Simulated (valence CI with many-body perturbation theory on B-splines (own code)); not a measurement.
**Pa LXXI: one-electron terms**

Level of theory: relativistic CI+MBPT: three valence electrons over a frozen Dirac-Fock core [Ar], a basis of 7 s, 7 p, 8 d, 6 f, 4 g, 1 h functions for each j, with the one-electron correlation potential Σ1 (screened to all orders), the two-electron term Σ2, the three-electron term Σ3, Breit, model QED; selected single and double excitations, second order for the rest, scaled by the run's own slope (own B-spline code, finite nucleus).

The last digits are not significant, and no measured levels were compared; by estimate large intervals hold to a few tenths of a per cent, small ones and those within an open d or f shell to about a per cent. Excitations out of the core, of the other parity, are not computed and may begin above about 307 eV (a cautious bound); beyond it only levels of the ground parity were kept, without lifetimes. Only levels of the ground parity were solved; by the run's estimate the other parity begins above the list, which can be wrong where configurations are misplaced.

These are the spectroscopic orbitals of the CI (the correlating ones are not listed), shaped by the core and the other valence electrons. h is the expectation value of the core's Dirac-Fock operator, without the valence repulsion; Σ1 is computed up to l = 3 at one energy for each symmetry, that of its lowest orbital but kept below the first core excitation, so for empty shells it is not the orbital's own correlation shift; Breit and QED include the response of the core.

```tsv
Orbital	h (hartree)	Σ1 (cm⁻¹)	Breit (cm⁻¹)	QED (cm⁻¹)	⟨r⟩ (bohr)
4s1/2	-203.01	-9480	39077	31122	0.2741
5s1/2	-124.76	-3626	18545	15209	0.4459
6s1/2	-84.374	-1819	10075	8489	0.6604
4p1/2	-198.57	-12038	62467	3884	0.2671
5p1/2	-122.55	-4353	30252	1935	0.4409
6p1/2	-83.129	-2153	16470	1091	0.6573
4p3/2	-184.96	-10476	32078	5554	0.2883
5p3/2	-115.88	-4048	15923	2801	0.4673
6p3/2	-79.373	-2049	10129	1594	0.6892
3d3/2	-329.6	-23335	72007	-4022	0.1269
4d3/2	-179.21	-12182	28229	-1074	0.2689
5d3/2	-113.1	-4714	13841	-461	0.4517
3d5/2	-322.02	-19561	39200	-77.0	0.1314
4d5/2	-176.25	-11043	15310	371	0.2745
5d5/2	-111.61	-4180	7455	253	0.4586
4f5/2	-171.28	-31071	5399	-1109	0.2404
5f5/2	-109.3	-11742	2344	-517	0.4273
4f7/2	-170.12	-22005	1147	-397	0.2432
5f7/2	-108.69	-8424	677	-156	0.4305
5g7/2	-107.35		545	-182	0.3815
5g9/2	-107.04		-1.3	4.0	0.3833
```

Among the shells of the start configuration 3d3, Σ1 is largest in size for 3d3/2, where it is 0.032 % of h.

Lowest root of each symmetry, sizes in configuration state functions:

```tsv
J	Parity	Roots	Reference	Variational	Second order	Change by selected CI (cm⁻¹)	Change by second order (cm⁻¹)
1/2	even	2	54	2128	239	-7121	0
3/2	even	5	90	3910	2406	-7423	0
5/2	even	5	102	4714	389	-5351	0
7/2	even	3	89	4539	494	-6282	0
9/2	even	3	68	3877	401	-5977	0
11/2	even	1	37	2604	548	-5917	-1
```

Cost: the calculation behind this took 12 s on one thread of Intel Xeon at 2.3 GHz. The host was shared, so the time is rough.
